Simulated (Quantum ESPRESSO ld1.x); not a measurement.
Values are calculated unless marked as measured or tabulated.
Pa, configuration [Rn] 5f2 6d1 7s2 (the NIST ground configuration).

Level of theory: scalar-relativistic Kohn-Sham, LDA (Slater exchange, Perdew-Wang correlation), spin-polarised, spherical densities, point nucleus; open shells are filled with parallel spins first (ld1.x of Quantum ESPRESSO 7.5).

Energy parts (eV):
| part | energy |
|---|---|
| total | -739939.8 |
| kinetic | 867151.4 |
| electron-nucleus | -1870955.8 |
| Hartree | 276087.2 |
| exchange-correlation | -12222.6 |

Orbitals (lengths in bohr, moments of r in powers of bohr):
| orbital | occ. | eigenvalue (eV) | <1/r> |
|---|---|---|---|
| 1s down | 1 | -112970 | 120.6 |
| 1s up | 1 | -112970 | 120.6 |
| 2s up | 1 | -21035.1 | 28.39 |
| 2s down | 1 | -21035.1 | 28.39 |
| 2p up | 3 | -17536.5 | 23.81 |
| 2p down | 3 | -17536.5 | 23.81 |
| 3s up | 1 | -5289.87 | 10.47 |
| 3s down | 1 | -5289.72 | 10.47 |
| 3p up | 3 | -4316.57 | 9.177 |
| 3p down | 3 | -4316.42 | 9.178 |
| 3d up | 5 | -3459.35 | 8.529 |
| 3d down | 5 | -3459.22 | 8.529 |
| 4s up | 1 | -1336.77 | 4.564 |
| 4s down | 1 | -1336.65 | 4.564 |
| 4p up | 3 | -1018.80 | 4.021 |
| 4p down | 3 | -1018.69 | 4.021 |
| 4d up | 5 | -694.678 | 3.632 |
| 4d down | 5 | -694.557 | 3.632 |
| 4f up | 7 | -349.108 | 3.287 |
| 4f down | 7 | -348.940 | 3.287 |
| 5s up | 1 | -294.869 | 2.049 |
| 5s down | 1 | -294.314 | 2.051 |
| 5p up | 3 | -197.086 | 1.767 |
| 5p down | 3 | -196.368 | 1.769 |
| 5d up | 5 | -93.4478 | 1.457 |
| 5d down | 5 | -92.5380 | 1.459 |
| 6s up | 1 | -46.3472 | 0.8739 |
| 6s down | 1 | -45.1882 | 0.8733 |
| 6p up | 3 | -22.9433 | 0.6941 |
| 6p down | 3 | -21.8566 | 0.6920 |
| 7s up | 1 | -4.5181 | 0.3093 |
| 7s down | 1 | -4.0178 | 0.2988 |
| 5f up | 2 | -2.9052 | 0.8537 |
| 6d up | 1 | -2.7822 | 0.3978 |
| 6d down | 0 | -2.0743 | 0.3790 |
| 5f down | 0 | -1.8259 | 0.8469 |

The highest occupied level is 6d up at -2.782 eV. The density falls to 0.001 e/bohr^3 at r = 5.40 bohr.

Time and hardware: the run behind this took 1.3 s of wall time on one thread (processor not recorded).
